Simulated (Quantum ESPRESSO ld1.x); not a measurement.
Fr LIV, 34 electrons, occupied as [Ar] 3d10 4s2 4p4 (the NIST ground configuration). All-electron calculation, non-relativistic Kohn-Sham, LDA (Slater exchange, VWN5 correlation), spin-unpolarised, spherical densities, point nucleus; relativity is left out, which matters for an element this heavy. Program: ld1.x of Quantum ESPRESSO 7.5.

Radial electron density D(r) = 4 pi r^2 rho(r):

```
   r/bohr * D(r) (the largest magnitude, 156, reaches the edge; | marks zero)
0.0009323 | *
 0.001185 | *
 0.001495 |   *
   0.0019 |    *
 0.002415 |       *
 0.003071 |           *
 0.003903 |               *
 0.004962 |                     *
 0.006308 |                           *
 0.008019 |                                 *
  0.01011 |                                     *
  0.01286 |                                       *
  0.01634 |                                      *
  0.02078 |                                    *
  0.02641 |                                     *
  0.03358 |                                           *
  0.04268 |                                                   *
  0.05426 |                                                      *
  0.06843 |                                                 *
  0.08699 |                                           *
   0.1106 |                                             *
   0.1406 |                                                *
   0.1787 |                                     *
   0.2272 |                  *
   0.2888 |           *
   0.3672 |        *
   0.4631 |   *
   0.5887 |*
   0.7483 *
   0.9513 *
```

D(r) has 3 maxima, at r = 0.0130, 0.0521, 0.135 bohr, and minima at 0.0223, 0.0920 bohr, inside which lie 1.92, 11.37 electrons.

The calculation behind this took 1.1 s on one thread (processor not recorded).
